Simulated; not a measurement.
Task: These are the eigenvalues of the occupied orbitals of an atom or ion with whole-number occupations (hartree). All-electron calculation, Dirac Kohn-Sham, LB94 model potential, spin-unpolarised, spherical densities, finite nucleus; Fermi nuclear charge, rms radius of each element as measured or else 0.836 A^(1/3) + 0.57 fm. Program: a radial shooting solver on a logarithmic mesh with Libxc functionals.

| orbital | eigenvalue |
|---|---|
| 1s1/2 | -5425.948 |
| 2s1/2 | -1287.855 |
| 2p1/2 | -1261.218 |
| 2p3/2 | -1051.558 |
| 3s1/2 | -519.2704 |
| 3p1/2 | -509.6227 |

Which element is it, and in what charge state? The configuration may be excited. Open shells, if any, fill j = l - 1/2 first.

Result: Z = 99, einsteinium, charge +85: Es85+ in [Ne] 3s2 3p2. The list shows which subshells hold electrons but not how many an open one holds; the 1s level, -5425.9 hartree, gives Z - s = 104.2 by -(Z - s)^2/2, which with screening and relativity narrows Z to a few neighbours, and the depths of the outer levels then fix element, charge and occupations together.

Time and hardware: the calculation behind this took 0.07 s on one thread (processor not recorded).
